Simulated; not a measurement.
Results of a calculation; reference values are marked as such.
All-electron atom: U43+ in [Kr] 4d10 4f3. Level of theory: scalar-relativistic Kohn-Sham, LDA (Slater exchange, VWN5 correlation), spin-polarised, spherical densities, finite nucleus; open shells are filled with parallel spins first (spin-orbit coupling, left out, can overturn this in heavy ions); Fermi nuclear charge, rms radius 5.8571 fm (a radial shooting solver on a logarithmic mesh with Libxc functionals).

X-ray form factor f0, the Fourier transform of the density (f0(0) = 49):

sin(theta)/lambda (1/angstrom),f0 (electrons)
0.05,48.947
0.1,48.787
0.15,48.524
0.2,48.158
0.25,47.694
0.3,47.136
0.4,45.761
0.5,44.083
0.6,42.162
0.8,37.849
1,33.331
1.25,28.037
1.5,23.612
2,17.752

Cost: the calculation behind this took 0.21 s on one thread (processor not recorded).
